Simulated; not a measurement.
Computed with an electronic-structure code on PBE0-D4/def2-TZVP structures; ΔE is electronic, products minus reactants. CCSD(T)/CBS adds triple-zeta CCSD(T) − MP2 to the extrapolated MP2 energy (def2 sets, frozen cores). This one scheme is used for every species. Functionals use def2-TZVPP. def2 core potentials past Kr. For In outer-core shells are correlated without core-valence functions, which leaves a few kJ/mol of doubt a bond. Each species was taken in one conformer, which may not be the lowest.

Consider the formal exchange of groups at the In–O bond: `[OH][In]([SH])[O][SiH3]` + `O=CO` → `[OH][In]([OH])[SH]` + `O=CO[SiH3]`.

| level | ΔE (kJ/mol) |
| --- | --- |
| LDA (SPW92) | 23.3 |
| CAM-B3LYP-D4 | 26.4 |
| ωB97X-V | 25.4 |
| PBE | 21.9 |
| PBE0 | 25.3 |
| HF/def2-SVP | 35.4 |
| MP2/def2-QZVPP | 26.7 |
| MP2/CBS(def2) | 26.4 |

Task: What does CCSD(T)/CBS give? (An estimate is asked.)

Result: the program gave: +26.6 kJ/mol. The listed levels differ from it by -3.3, -0.2, -1.2, -4.7, -1.3, 8.8, 0.1, -0.2 kJ/mol.

Largest T1 diagnostic among the species: 0.016.

From PBE to PBE0 (25 % exact exchange), in def2-TZVPP and without D4, ΔE moves by +3.4 kJ/mol. At CCSD(T), def2-SVP lies +7.0 kJ/mol from the extrapolated value and def2-TZVPP +0.3 kJ/mol. In def2-TZVPP, CCSD(T) changes the Hartree–Fock value by −3.9 kJ/mol (the triples alone add −0.6 kJ/mol) and MP2 changes it by −4.1 kJ/mol.

CCSD(T)/CBS has its own doubt, a few kJ/mol and more with outer-core shells, so smaller differences from it don't rank the levels.

Wall times of runs on species here (5 to 10 atoms): PBE0-D4/def2-TZVPP single point (4 runs), 1.6 to 2.9 s each on 2 to 4 threads; B3LYP-D4/def2-TZVPP single point (4 runs), 2 to 4.6 s each on 2 to 4 threads; PBE0-D4/def2-TZVP relaxation (4 runs), 11 to 73 s each on 2 to 4 threads; CCSD(T)/def2-QZVPP single point, 8 min on 2 threads. They ran on various AMD EPYC, Arm Neoverse and Intel Xeon processors. The hosts were shared with other jobs. The program was a development build.
